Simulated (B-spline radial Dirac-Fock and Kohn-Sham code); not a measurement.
## Magnetic form factor of the 4f shell of Lr⁴⁸⁺

System: the Lr⁴⁸⁺ ion, [Kr] 4d10 4f9.

Input of the calculation (task.json; shells as n, l, electrons):

```json
{"items": [{
  "Z": 103,
  "q": 48,
  "cfg": [[1, 0, 2], [2, 0, 2], [2, 1, 6], [3, 0, 2], [3, 1, 6], [3, 2, 10], [4, 0, 2], [4, 1, 6], [4, 2, 10], [4, 3, 9]],
  "A": 266,
  "rrms": 5.9465,
  "do": ["scatter"],
  "s": [0.0, 0.05, 0.1, 0.15, 0.2, 0.25, 0.3, 0.35, 0.4, 0.45, 0.5, 0.6, 0.7, 0.8, 0.9, 1.0, 1.1, 1.2, 1.4, 1.6, 1.8, 2.0, 2.5, 3.0, 3.5, 4.0, 5.0, 6.0],
  "pz": [0, 0.1, 0.2, 0.3, 0.4, 0.5, 0.6, 0.8, 1.0, 1.2, 1.4, 1.6, 1.8, 2.0, 2.5, 3.0, 4.0, 5.0, 7.0, 10.0, 15.0, 20.0, 30.0, 40.0, 60.0, 100.0],
  "hv_scatter": [1000, 2000, 8047.8, 17479.3, 50000, 200000, 500000, 1000000]
}]}
```

Run with: `python xray_run.py task.json out`

Level of theory: Dirac-Fock orbitals of the configuration average with a finite nucleus; a radial atomic solver. ⟨j_K⟩ is the integral of the 4f radial density with the spherical Bessel function j_K(4πsr), s = sin θ/λ.

Hund's rules give S = 5/2, L = 5, J = 15/2 for 4f9, so g = 1.333, and the dipole approximation is F = ⟨j0⟩ + C₂⟨j2⟩ with C₂ = (2 − g)/g = 0.500.

| s (Å⁻¹) | ⟨j0⟩ | ⟨j2⟩ | ⟨j4⟩ | ⟨j6⟩ | F (dipole) |
| --- | --- | --- | --- | --- | --- |
| 0 | 1.0000 | 0.0000 | 0.0000 | 0.0000 | 1.0000 |
| 0.05 | 0.9985 | 0.0006 | 0.0000 | 0.0000 | 0.9988 |
| 0.1 | 0.9941 | 0.0024 | 0.0000 | 0.0000 | 0.9953 |
| 0.15 | 0.9868 | 0.0053 | 0.0000 | 0.0000 | 0.9894 |
| 0.2 | 0.9766 | 0.0093 | 0.0000 | 0.0000 | 0.9813 |
| 0.25 | 0.9637 | 0.0144 | 0.0001 | 0.0000 | 0.9709 |
| 0.3 | 0.9481 | 0.0205 | 0.0002 | 0.0000 | 0.9583 |
| 0.35 | 0.9300 | 0.0276 | 0.0003 | 0.0000 | 0.9438 |
| 0.4 | 0.9095 | 0.0355 | 0.0005 | 0.0000 | 0.9272 |
| 0.45 | 0.8868 | 0.0442 | 0.0008 | 0.0000 | 0.9089 |
| 0.5 | 0.8620 | 0.0535 | 0.0012 | 0.0000 | 0.8888 |
| 0.6 | 0.8072 | 0.0738 | 0.0024 | 0.0001 | 0.8441 |
| 0.7 | 0.7467 | 0.0954 | 0.0043 | 0.0001 | 0.7944 |
| 0.8 | 0.6821 | 0.1175 | 0.0069 | 0.0003 | 0.7408 |
| 0.9 | 0.6151 | 0.1391 | 0.0104 | 0.0005 | 0.6847 |
| 1 | 0.5474 | 0.1596 | 0.0148 | 0.0009 | 0.6272 |
| 1.1 | 0.4804 | 0.1783 | 0.0201 | 0.0014 | 0.5695 |
| 1.2 | 0.4154 | 0.1946 | 0.0262 | 0.0022 | 0.5127 |
| 1.4 | 0.2956 | 0.2185 | 0.0407 | 0.0046 | 0.4049 |
| 1.6 | 0.1940 | 0.2300 | 0.0569 | 0.0084 | 0.3090 |

Radial moments of the shell: ⟨r²⟩ = 0.08030, ⟨r⁴⟩ = 0.01030, ⟨r⁶⟩ = 0.001937 in powers of bohr.
